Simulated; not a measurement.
Consider the ligand exchange at a Zn–N bond: `[CH3][Zn][N]([SiH3])[SiH3]` + H₂Te → `[CH3][Zn][TeH]` + `[SiH3]N[SiH3]`.

Gas-phase electronic energies from the program, PBE0-D4/def2-TZVP geometries. CCSD(T)/CBS adds triple-zeta CCSD(T) − MP2 to the extrapolated MP2 energy (def2 sets, frozen cores). This one scheme is used for every species. DFT in def2-TZVPP. def2 core potentials past Kr. For Te outer-core shells are correlated without core-valence functions, which leaves a few kJ/mol of doubt a bond. Scalar relativity is left out up to krypton. One conformer a species, not always the lowest.

**Question.** Is it downhill or uphill in electronic energy at CCSD(T)/CBS, and by how much? (An estimate is asked.)

**Answer.** The calculation gave: Downhill: ΔE = -18.3 kcal/mol.

**Question.** What do these levels give: revPBE-D4, B97M-V, PBE0, r2SCANh, CCSD/def2-TZVPP, HF/def2-QZVPP? (Best estimate.)

**Answer.** The program gave: revPBE-D4 -17.1, B97M-V -15.6, PBE0 -20.4, r2SCANh -18.6, CCSD/def2-TZVPP -16.5, HF/def2-QZVPP -22.7 kcal/mol.

Largest T1 diagnostic among the species: 0.014.

The D4 term adds +1.8 kcal/mol with B3LYP and +1.0 kcal/mol with PBE0; it sums over pairs of atoms, weighted by their polarisabilities, and B3LYP, whose exchange is more repulsive, gets the larger term. From PBE to PBE0 (25 % exact exchange), in def2-TZVPP and without D4, ΔE moves by −1.2 kcal/mol.

B3LYP here is the variant with VWN-RPA as its local correlation; programs differ in this.

Wall times of runs on species here (3 to 14 atoms): revPBE-D4/def2-TZVPP single point (4 runs), 0.3 to 3.1 s each on 2 to 4 threads, plus one NVIDIA H100 GPU for one of the runs; PBE0-D4/def2-TZVP vibrational analysis (4 runs), 1.5 s to 2.8 min each on 2 to 4 threads, plus one NVIDIA H100 GPU for one of the runs. They ran on AMD EPYC 7R13 or Arm Neoverse V2 (where recorded). Some hosts and some GPUs were shared, and the program was a development build.
